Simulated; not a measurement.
## Molecular dynamics of ClF₃H₂Si

Input file:

```yaml
crystal:
  periodic: [false, false, false]
  atoms:
    - { symbol: Si, position_ang: [-0.511729, -0.205375, -0.162772] }
    - { symbol: Cl, position_ang: [1.764528, -0.869823, 0.408844] }
    - { symbol: F, position_ang: [-0.19245, -0.413612, -1.696455] }
    - { symbol: F, position_ang: [-1.811471, 0.725873, -0.227755] }
    - { symbol: H, position_ang: [-0.951252, -1.26838, 0.709127] }
    - { symbol: H, position_ang: [1.291462, 0.767056, 0.55834] }
    - { symbol: F, position_ang: [0.410912, 1.26416, 0.410474] }
basis:
  gaussian: { orbitals: def2-SVP }
hamiltonian:
  xc: hf
md:
  timestep: 0.5
  n_steps: 200
  ensemble: nve
  temperature: 100.0
  initial_velocities: maxwell_boltzmann
  seed: 3998
```

Launched with:

```bash
$ dft run input.yaml --threads 2 --pin off --max-ram 3072MiB --backend cpu --events-out ev --progress --plain --runs-dir out
```

It starts at the highest image of a converged band. Of that band: Neighbouring images differ by up to 1.5 eV, so the band resolves the path poorly. A vibrational analysis at the climbing image gives one clearly imaginary mode, 501i cm⁻¹: a first-order saddle point.

Output, in part (one step line in 4, the closing report, with atoms numbered from 0):

```
md step     0: t =     0.00 fs  T =   100.0 K  F+E_penalty+E_count = -28505.21520632 eV  E_kin = 0.064630 eV  conserved = -28505.15057632 eV  (33 SCF iters)
md step     4: t =     2.00 fs  T =    81.9 K  F+E_penalty+E_count = -28505.20341215 eV  E_kin = 0.052945 eV  conserved = -28505.15046684 eV  (35 SCF iters)
md step     8: t =     4.00 fs  T =    61.3 K  F+E_penalty+E_count = -28505.19006422 eV  E_kin = 0.039643 eV  conserved = -28505.15042104 eV  (27 SCF iters)
md step    12: t =     6.00 fs  T =    53.2 K  F+E_penalty+E_count = -28505.18491717 eV  E_kin = 0.034402 eV  conserved = -28505.15051495 eV  (35 SCF iters)
md step    16: t =     8.00 fs  T =    33.6 K  F+E_penalty+E_count = -28505.17214491 eV  E_kin = 0.021722 eV  conserved = -28505.15042257 eV  (26 SCF iters)
md step    20: t =    10.00 fs  T =    29.4 K  F+E_penalty+E_count = -28505.16932293 eV  E_kin = 0.018975 eV  conserved = -28505.15034837 eV  (28 SCF iters)
md step    24: t =    12.00 fs  T =    63.6 K  F+E_penalty+E_count = -28505.19157120 eV  E_kin = 0.041127 eV  conserved = -28505.15044464 eV  (34 SCF iters)
md step    28: t =    14.00 fs  T =   108.8 K  F+E_penalty+E_count = -28505.22076849 eV  E_kin = 0.070336 eV  conserved = -28505.15043208 eV  (34 SCF iters)
md step    32: t =    16.00 fs  T =   175.8 K  F+E_penalty+E_count = -28505.26380614 eV  E_kin = 0.113627 eV  conserved = -28505.15017940 eV  (34 SCF iters)
md step    36: t =    18.00 fs  T =   349.9 K  F+E_penalty+E_count = -28505.37624843 eV  E_kin = 0.226120 eV  conserved = -28505.15012888 eV  (33 SCF iters)
md step    40: t =    20.00 fs  T =   634.2 K  F+E_penalty+E_count = -28505.56137793 eV  E_kin = 0.409901 eV  conserved = -28505.15147664 eV  (33 SCF iters)
md step    44: t =    22.00 fs  T =   718.9 K  F+E_penalty+E_count = -28505.61509339 eV  E_kin = 0.464648 eV  conserved = -28505.15044504 eV  (33 SCF iters)
md step    48: t =    24.00 fs  T =  1103.9 K  F+E_penalty+E_count = -28505.86473312 eV  E_kin = 0.713483 eV  conserved = -28505.15125032 eV  (32 SCF iters)
md step    52: t =    26.00 fs  T =  1526.1 K  F+E_penalty+E_count = -28506.13918192 eV  E_kin = 0.986331 eV  conserved = -28505.15285074 eV  (33 SCF iters)
md step    56: t =    28.00 fs  T =  1472.0 K  F+E_penalty+E_count = -28506.10144788 eV  E_kin = 0.951360 eV  conserved = -28505.15008757 eV  (34 SCF iters)
md step    60: t =    30.00 fs  T =  1773.2 K  F+E_penalty+E_count = -28506.29692194 eV  E_kin = 1.146036 eV  conserved = -28505.15088545 eV  (34 SCF iters)
md step    64: t =    32.00 fs  T =  2143.7 K  F+E_penalty+E_count = -28506.53938780 eV  E_kin = 1.385497 eV  conserved = -28505.15389073 eV  (32 SCF iters)
md step    68: t =    34.00 fs  T =  1904.2 K  F+E_penalty+E_count = -28506.37953639 eV  E_kin = 1.230701 eV  conserved = -28505.14883497 eV  (21 SCF iters)
md step    72: t =    36.00 fs  T =  2034.7 K  F+E_penalty+E_count = -28506.46799720 eV  E_kin = 1.314998 eV  conserved = -28505.15299881 eV  (32 SCF iters)
md step    76: t =    38.00 fs  T =  1870.4 K  F+E_penalty+E_count = -28506.35934808 eV  E_kin = 1.208812 eV  conserved = -28505.15053575 eV  (32 SCF iters)
md step    80: t =    40.00 fs  T =  1897.5 K  F+E_penalty+E_count = -28506.37609252 eV  E_kin = 1.226379 eV  conserved = -28505.14971362 eV  (32 SCF iters)
md step    84: t =    42.00 fs  T =  2415.5 K  F+E_penalty+E_count = -28506.71380415 eV  E_kin = 1.561168 eV  conserved = -28505.15263623 eV  (32 SCF iters)
md step    88: t =    44.00 fs  T =  2521.8 K  F+E_penalty+E_count = -28506.78133952 eV  E_kin = 1.629812 eV  conserved = -28505.15152730 eV  (32 SCF iters)
md step    92: t =    46.00 fs  T =  2623.5 K  F+E_penalty+E_count = -28506.84710709 eV  E_kin = 1.695539 eV  conserved = -28505.15156784 eV  (32 SCF iters)
md step    96: t =    48.00 fs  T =  2712.0 K  F+E_penalty+E_count = -28506.90529991 eV  E_kin = 1.752792 eV  conserved = -28505.15250791 eV  (33 SCF iters)
md step   100: t =    50.00 fs  T =  2403.1 K  F+E_penalty+E_count = -28506.70279869 eV  E_kin = 1.553137 eV  conserved = -28505.14966124 eV  (33 SCF iters)
md step   104: t =    52.00 fs  T =  2550.7 K  F+E_penalty+E_count = -28506.79957152 eV  E_kin = 1.648543 eV  conserved = -28505.15102837 eV  (33 SCF iters)
md step   108: t =    54.00 fs  T =  2692.6 K  F+E_penalty+E_count = -28506.89361341 eV  E_kin = 1.740236 eV  conserved = -28505.15337764 eV  (32 SCF iters)
md step   112: t =    56.00 fs  T =  2496.7 K  F+E_penalty+E_count = -28506.76216514 eV  E_kin = 1.613647 eV  conserved = -28505.14851825 eV  (33 SCF iters)
md step   116: t =    58.00 fs  T =  2846.7 K  F+E_penalty+E_count = -28506.99345346 eV  E_kin = 1.839821 eV  conserved = -28505.15363253 eV  (33 SCF iters)
md step   120: t =    60.00 fs  T =  2672.7 K  F+E_penalty+E_count = -28506.87771695 eV  E_kin = 1.727377 eV  conserved = -28505.15034008 eV  (33 SCF iters)
md step   124: t =    62.00 fs  T =  2699.6 K  F+E_penalty+E_count = -28506.89475440 eV  E_kin = 1.744722 eV  conserved = -28505.15003232 eV  (33 SCF iters)
md step   128: t =    64.00 fs  T =  3032.8 K  F+E_penalty+E_count = -28507.11352297 eV  E_kin = 1.960069 eV  conserved = -28505.15345354 eV  (33 SCF iters)
md step   132: t =    66.00 fs  T =  2801.4 K  F+E_penalty+E_count = -28506.96009648 eV  E_kin = 1.810547 eV  conserved = -28505.14954939 eV  (32 SCF iters)
md step   136: t =    68.00 fs  T =  2902.4 K  F+E_penalty+E_count = -28507.02869757 eV  E_kin = 1.875838 eV  conserved = -28505.15285915 eV  (32 SCF iters)
md step   140: t =    70.00 fs  T =  2795.6 K  F+E_penalty+E_count = -28506.95815826 eV  E_kin = 1.806794 eV  conserved = -28505.15136418 eV  (33 SCF iters)
md step   144: t =    72.00 fs  T =  2597.8 K  F+E_penalty+E_count = -28506.82847971 eV  E_kin = 1.678930 eV  conserved = -28505.14955008 eV  (33 SCF iters)
md step   148: t =    74.00 fs  T =  2914.4 K  F+E_penalty+E_count = -28507.03537691 eV  E_kin = 1.883587 eV  conserved = -28505.15179003 eV  (33 SCF iters)
md step   152: t =    76.00 fs  T =  3013.9 K  F+E_penalty+E_count = -28507.10034180 eV  E_kin = 1.947910 eV  conserved = -28505.15243168 eV  (31 SCF iters)
md step   156: t =    78.00 fs  T =  2966.9 K  F+E_penalty+E_count = -28507.06776574 eV  E_kin = 1.917533 eV  conserved = -28505.15023281 eV  (32 SCF iters)
md step   160: t =    80.00 fs  T =  3125.2 K  F+E_penalty+E_count = -28507.17294133 eV  E_kin = 2.019798 eV  conserved = -28505.15314324 eV  (34 SCF iters)
md step   164: t =    82.00 fs  T =  2763.4 K  F+E_penalty+E_count = -28506.93578134 eV  E_kin = 1.786009 eV  conserved = -28505.14977266 eV  (33 SCF iters)
md step   168: t =    84.00 fs  T =  2810.1 K  F+E_penalty+E_count = -28506.96654808 eV  E_kin = 1.816148 eV  conserved = -28505.15040000 eV  (33 SCF iters)
md step   172: t =    86.00 fs  T =  3050.2 K  F+E_penalty+E_count = -28507.12491091 eV  E_kin = 1.971348 eV  conserved = -28505.15356320 eV  (31 SCF iters)
md step   176: t =    88.00 fs  T =  2812.4 K  F+E_penalty+E_count = -28506.96605033 eV  E_kin = 1.817626 eV  conserved = -28505.14842417 eV  (33 SCF iters)
md step   180: t =    90.00 fs  T =  3092.4 K  F+E_penalty+E_count = -28507.15214053 eV  E_kin = 1.998603 eV  conserved = -28505.15353789 eV  (33 SCF iters)
md step   184: t =    92.00 fs  T =  2936.5 K  F+E_penalty+E_count = -28507.04880707 eV  E_kin = 1.897891 eV  conserved = -28505.15091567 eV  (33 SCF iters)
md step   188: t =    94.00 fs  T =  2797.7 K  F+E_penalty+E_count = -28506.95792306 eV  E_kin = 1.808156 eV  conserved = -28505.14976673 eV  (33 SCF iters)
md step   192: t =    96.00 fs  T =  3073.7 K  F+E_penalty+E_count = -28507.13916517 eV  E_kin = 1.986560 eV  conserved = -28505.15260495 eV  (33 SCF iters)
md step   196: t =    98.00 fs  T =  2936.7 K  F+E_penalty+E_count = -28507.04899210 eV  E_kin = 1.898003 eV  conserved = -28505.15098908 eV  (32 SCF iters)
md step   200: t =   100.00 fs  T =  2919.2 K  F+E_penalty+E_count = -28507.03814655 eV  E_kin = 1.886697 eV  conserved = -28505.15144935 eV  (33 SCF iters)
Total energy: -28507.03814655 eV, -1047.6143291211 hartree
Atom 0 at    -1.105234     0.321402    -0.126883 Å, force    -1.621158    -1.178910    -3.418202 eV/Å
Atom 1 at     3.075888    -1.501851     0.648539 Å, force     1.411921     1.992695     1.330158 eV/Å
Atom 2 at    -0.414786    -0.290296    -1.475978 Å, force    -0.415765     0.178885     1.612690 eV/Å
Atom 3 at    -2.534849     0.829096    -0.731408 Å, force     1.271382    -0.437013     1.139915 eV/Å
Atom 4 at    -1.298889    -0.700028     0.908220 Å, force     0.220081     0.512735    -0.157153 eV/Å
Atom 5 at     2.435368    -2.352508     0.080312 Å, force    -1.458180    -1.981677    -1.350440 eV/Å
Atom 6 at    -0.255181     1.573587     0.208138 Å, force     0.591718     0.913285     0.843031 eV/Å
Dipole moment:    -0.106882    -0.433726     0.384760 e Å
```

All steps were run. The conserved energy stayed within 0.48 meV per atom of its start (net change -0.12 meV per atom), so the integration is sound. The kinetic energy rose, since the run started high on the potential surface and went downhill. It ends in pieces (ClH + F3HSi), so much of that is their flight and rotation, not heat. A run of 0.1 ps of so small a system gives no equilibrium averages. The orbitals stay closed-shell, which can raise the energy where a bond breaks towards radicals; this wasn't checked here.

Between its relaxed ends the band would form Si1–F7, Cl2–H6 and break Si1–Cl2, H6–F7. These pairs go: Si1–F7 1.83 → 1.55 Å, Cl2–H6 1.71 → 1.21 Å, Si1–Cl2 2.44 → 4.63 Å, H6–F7 1.02 → 4.76 Å. In the last frame they stand as after the step (other bonds may differ from the relaxed reactants and products). It ends as ClH + F3HSi. Pairs count as bonded within 1.25 times the sum of covalent radii (0.12 Å more for H–H).

Last frame:

```xyz
7
Properties=species:S:1:pos:R:3
Si -1.105 0.321 -0.127
Cl 3.076 -1.502 0.648
F -0.415 -0.290 -1.476
F -2.535 0.829 -0.731
H -1.299 -0.700 0.908
H 2.435 -2.353 0.080
F -0.255 1.574 0.208
```

Run time: 60 s on 2 threads of AMD EPYC 9R45 96-Core Processor (Zen 5) (shared host), peak memory 0.18 GiB.
